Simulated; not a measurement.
Neutral bromine, configuration [Ar] 3d10 4s2 4p5.

Method: scalar-relativistic Kohn-Sham, PBE, spin-polarised, spherical densities, finite nucleus; open shells are filled with parallel spins first; Fermi nuclear charge, rms radius 4.1629 fm; computed with a radial shooting solver on a logarithmic mesh with Libxc functionals.

Energy parts (Ry):
total: -5212.79829
kinetic: 5325.49024
electron-nucleus: -12569.57053
Hartree: 2215.47543
exchange-correlation: -184.19343

Orbitals (lengths in bohr, moments of r in powers of bohr; r(max) is where P^2 peaks):
orbital  occ.  eigenvalue (Ry)   r(max)
1s up       1        -978.8468  0.02791
1s down     1        -978.8425  0.02791
2s up       1        -127.3777   0.1592
2s down     1        -127.3754   0.1592
2p up       3        -112.3469   0.1274
2p down     3        -112.3428   0.1274
3s up       1        -17.49852   0.4840
3s down     1        -17.49303   0.4841
3p up       3        -12.75239   0.4811
3p down     3        -12.74622   0.4812
3d up       5         -4.90552   0.4311
3d down     5         -4.89759   0.4311
4s up       1         -1.50623    1.422
4s down     1         -1.44855    1.418
4p up       3         -0.60301    1.668
4p down     2         -0.54775    1.669

The highest occupied level is 4p down at -7.452 eV. The density falls to 0.001 e/bohr^3 at r = 4.16 bohr. For comparison, the ionisation energy in NIST's Atomic Spectra Database is 11.814 eV (measured). In exact Kohn-Sham theory the highest level is minus the ionisation energy, but local and semilocal functionals leave it too shallow, through self-interaction and a potential that decays too fast; potentials with the right tail come closer. Spin moment in Bohr magnetons: 1.

Timing: the calculation behind this took 0.19 s (wall time) on one thread (processor not recorded).
